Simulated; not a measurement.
C4H11Ge, charge +1, singlet, at a GFN2-xTB geometry (a state made from the parent by changing its charge). Base run: the program with HF/3-21G.

The program was given this input:
Input:
```yaml
crystal:
  periodic: [false, false, false]
  atoms:
    - {symbol: C, position_ang: [-2.33340992, -0.63939662, 1.51171366]}
    - {symbol: C, position_ang: [-1.16621389, -0.70115330, 0.53092335]}
    - {symbol: C, position_ang: [-1.61245654, -0.36130736, -0.88704989]}
    - {symbol: C, position_ang: [-0.07879338, 0.29496389, 0.96632445]}
    - {symbol: Ge, position_ang: [1.28939381, 0.34124100, -0.48442085]}
    - {symbol: H, position_ang: [-3.09675328, -1.35495684, 1.21844561]}
    - {symbol: H, position_ang: [-2.77908683, 0.35185448, 1.52058642]}
    - {symbol: H, position_ang: [-2.00948035, -0.88551293, 2.51892825]}
    - {symbol: H, position_ang: [-0.75224867, -1.71707379, 0.54369078]}
    - {symbol: H, position_ang: [-2.02538565, 0.64591015, -0.93716375]}
    - {symbol: H, position_ang: [-0.74314309, -0.41322516, -1.57697891]}
    - {symbol: H, position_ang: [-2.36073440, -1.06247689, -1.24842359]}
    - {symbol: H, position_ang: [0.38816384, 0.00332565, 1.91207573]}
    - {symbol: H, position_ang: [-0.48841601, 1.30663277, 1.07396629]}
    - {symbol: H, position_ang: [1.67556514, 1.55249529, -1.34548512]}
    - {symbol: H, position_ang: [2.07615953, -0.90532411, -0.90964425]}
basis:
  gaussian:
    orbitals: 3-21G.json
hamiltonian:
  xc: hf
total_charge: 1
```
The basis file holds 3-21G in the JSON format of the Basis Set Exchange.

Each row names what was changed in the base input (with any setting that the change needs).

```csv
change,ΔE vs base (mEh)
base,0.000
fitting.mean_field = def2-universal-JKFIT,0.860
"point_charge = charge:0.5 position_ang:-6.2794, -3.4792, -1.3077",34.607
lower_state_search = off,0.000
lower_state_search = light,0.000
accuracy = high,-0.036
"point_charge = charge:-1.0 position_ang:-1.9654, 5.9247, -1.5558",-80.894
fitting.mean_field = cc-pVTZ-JKFIT,1.038
lower_state_search = full,0.000
nuclear_model = gaussian,6.738
"point_charge = charge:1.0 position_ang:-5.8778, 1.6782, 3.9754",67.422
```
